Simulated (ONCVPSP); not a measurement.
# radium: excitation energies, all-electron against ONCV

ONCVPSP 4.0.1 input, shortened (lines: element, Z, core and valence counts, functional; n l f; lmax; l rc ep ncon nbas qcut; lloc lpopt rc5 dvloc0; l nproj debl; icmod fcfact rcfact), PBE, scalar-relativistic:

```
  Ra 88.00   13    3        4      upf
    1    0    2.00
    2    0    2.00
    2    1    6.00
    3    0    2.00
    3    1    6.00
    3    2   10.00
    4    0    2.00
    4    1    6.00
    4    2   10.00
    4    3   14.00
    5    0    2.00
    5    1    6.00
    5    2   10.00
    6    0    2.00
    6    1    6.00
    7    0    1.50
    2
    0    2.55    0.00    4    7    4.10
    1    2.80    0.00    4    8    5.00
    2    2.50    0.02    4    7    3.60
    4    5    2.25    4.00
    0    2    4.00
    1    2    2.40
    2    1    0.80
    3    4.25    1.10
```

In the d channel the program set the typed energies aside and used 0.050 Ha.

Energies are relative to the spin-unpolarised reference configuration 6s2 6p6 7s1.5; without spin polarisation the order of configurations can differ from experiment.

```tsv
valence configuration	charge	ΔE all-electron (eV)	error AE − PS (meV)
6s2 6p6 7s2	0	-2.169	+0.4
6s2 6p6 7s1	+1	3.276	-0.5
6s2 6p6 7s0	+2	13.423	-1.9
6s2 6p5 7s2	+1	18.629	-29
```

Levels in the configuration 6s2 6p5 7s2:

```tsv
level	all-electron (eV)	pseudo (eV)
6s	-44.277	-44.323
6p	-25.240	-25.271
7s	-9.012	-9.013
```

Run time: the ONCVPSP run behind this took 3.4 s of wall time on one thread (processor not recorded).
